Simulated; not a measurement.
Consider the ligand exchange at a B–Se bond: `CCB[SeH]` + `O[SiH3]` → `CCBO[SiH3]` + H₂Se.

Isolated molecules relaxed with PBE0-D4/def2-TZVP; ΔE leaves out vibrations. CBS: MP2 limit from def2 TZ/QZ plus the TZ coupled-cluster correction, frozen cores. For Se outer-core shells are correlated without core-valence functions, which leaves a few kJ/mol of doubt a bond. Scalar relativity is left out up to krypton. One conformer a species, not always the lowest.

| species | CCSD/def2-TZVPP energy (Eh) |
| --- | --- |
| `CCB[SeH]` | -2505.17526 |
| `O[SiH3]` | -366.61114 |
| `CCBO[SiH3]` | -470.50176 |
| H₂Se | -2401.30510 |

(1) Work out ΔE.

Largest T1 diagnostic among the species: 0.011.

Answers

(1) ΔE = (-470.50176) + (-2401.30510) − (-2505.17526) − (-366.61114) = -0.02046 Eh = -12.8 kcal/mol. CCSD(T)/CBS gives -11.5 kcal/mol.

From PBE to PBE0 (25 % exact exchange), in def2-TZVPP and without D4, ΔE moves by −0.8 kcal/mol. In def2-TZVPP, CCSD(T) changes the Hartree–Fock value by +4.7 kcal/mol (the triples alone add +0.8 kcal/mol) and MP2 changes it by +6.0 kcal/mol.

Wall times of runs on species here (3 to 14 atoms): PBE0-D4/def2-TZVPP single point (4 runs), 0.56 to 3.7 s each; CCSD(T)/def2-TZVPP single point (4 runs), 1.4 s to 5.4 min each. They ran on 2 to 4 threads of AMD EPYC 7R13 or Arm Neoverse V1 (where recorded). Some hosts were shared with other jobs. The program was a development build.
